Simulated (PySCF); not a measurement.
# A survey of ¹⁹F NMR shifts

A single conformation, averaged over atoms made equivalent by symmetry, fast rotation or ring inversion, relativity neglected, no solvent model. GFN2-xTB structure; NMR shieldings at PBE0/pcSseg-1/GIAO; PySCF 2.14.

Shieldings were converted by a linear fit to measured shifts: ¹⁹F (scatter 6.0 ppm rms, 7.0 ppm with the 5 outliers that the fit left out vs CFCl3, solution or neat liquid, with a term for F on sp3 carbon). A few per cent of atoms miss by over 2 rms, more outside the fitted compound classes.

**Question.** Give the ¹⁹F shifts of `FC(F)(F)C(F)(F)C1C[SiH2]C1`, `C=C(F)C(F)(F)C(F)(F)F`, `FC1=CC=CC=C(Cl)C1`.

**Answer.** 
| compound | environment | δ (ppm) |
| --- | --- | --- |
| [F:1][C:2]([F:3])([F:4])[C:5]([F:6])([F:7])[CH:8]1[CH2:9][SiH2:10][CH2:11]1 | F1/3/4: fluorine of a CF3 group (×3) | -80.1 |
| [F:1][C:2]([F:3])([F:4])[C:5]([F:6])([F:7])[CH:8]1[CH2:9][SiH2:10][CH2:11]1 | F6/7: fluorine of a CF2 group (×2) | -127.1 |
| [CH2:1]=[C:2]([F:3])[C:4]([F:5])([F:6])[C:7]([F:8])([F:9])[F:10] | F8/9/10: fluorine of a CF3 group (×3) | -78.8 |
| [CH2:1]=[C:2]([F:3])[C:4]([F:5])([F:6])[C:7]([F:8])([F:9])[F:10] | F3: vinylic fluorine | -114.7 |
| [CH2:1]=[C:2]([F:3])[C:4]([F:5])([F:6])[C:7]([F:8])([F:9])[F:10] | F5/6: fluorine of a CF2 group (×2) | -118.9 |
| FC1=CC=CC=C(Cl)C1 | vinylic fluorine | -87.2 |

**Question.** Order these by ¹⁹F shift, lowest first.
A. Cc1cccc(F)c1Cl
B. C=Cc1ncnnc1F
C. Cc1cc([SiH3])nnc1F
D. CCCSCF
E. N#C[C@]1(F)CCNC[SiH2]1

**Answer.** D (-197.8 ppm, fluorine on an sp3 carbon), E (-170.5 ppm, fluorine on an sp3 carbon), A (-113.5 ppm, aryl fluorine), B (-98.4 ppm, aryl fluorine), C (-88.3 ppm, aryl fluorine).

Run times: 8 timed runs behind this (PBE0/pcSseg-1 NMR shielding; inputs of 12 to 18 atoms) took 15 s to 2.2 min of wall time each (median 31 s), on one thread of various Arm Neoverse and Intel Xeon processors (where recorded). Some hosts were shared with other jobs, which can slow a run.
